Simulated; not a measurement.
Reactions of C2H5AlO2 (`C[O][Al]1[CH2][O]1`).

Program: an electronic-structure code. Geometries: PBE0-D4/def2-TZVP. ΔE: electronic, gas phase. CBS: MP2 limit from def2 TZ/QZ plus the TZ coupled-cluster correction, frozen cores. This one scheme is used for every species, atoms too. Open shells (•) are unrestricted, without spin–orbit coupling. Spin–orbit coupling would lower the free atoms: a little for Al, C, O. Elements past krypton have def2 core potentials. For In, Te outer-core shells are correlated without core-valence functions, so the limit isn't a true one: a few kJ/mol of doubt a bond, and 10 to 20 or more in all where bonds break to atoms. One conformer a species, not always the lowest.

Q: Order these by ΔE at CCSD(T)/CBS, lowest first. (An estimate is asked.)
A. `C[O][Al]1[CH2][O]1` + `[CH3][In]([Cl])[Cl]` → `[Cl][Al]1[CH2][O]1` + `C[O][In]([CH3])[Cl]`
B. `C[O][Al]1[CH2][O]1` + CH₄ → `[CH3][Al]1[CH2][O]1` + CH₃OH
C. `C[O][Al]1[CH2][O]1` + NH₃ → `[NH2][Al]1[CH2][O]1` + CH₃OH
D. `C[O][Al]1[CH2][O]1` → `C=C[O][AlH][OH]`
E. `C[O][Al]1[CH2][O]1` + H₂Te → `[TeH][Al]1[CH2][O]1` + CH₃OH
F. `C[O][Al]1[CH2][O]1` → `C=[CH][Al]([OH])[OH]`
G. `C[O][Al]1[CH2][O]1` → Al• + 2 C• + 5 H• + 2 O•
H. `C[O][Al]1[CH2][O]1` + H–F → `[F][Al]1[CH2][O]1` + CH₃OH

A: F (-264.2 kJ/mol), D (-192.4 kJ/mol), H (-44.3 kJ/mol), E (+0.6 kJ/mol), C (+39.1 kJ/mol), A (+53.8 kJ/mol), B (+118.5 kJ/mol), G (+3800.8 kJ/mol).

Largest T1 diagnostic: 0.018, for Al•.

Wall-clock times of runs on species here (2 to 11 atoms): PBE0-D4/def2-TZVP relaxation (15 runs), 0.76 s to 2.4 min each; PBE0-D4/def2-TZVP vibrational analysis (11 runs), 1.2 s to 1.7 min each. They ran on 2 to 4 threads of various AMD EPYC, Arm Neoverse and Intel Xeon processors (where recorded). Some hosts were shared, so the times are rough. The program was a development build.
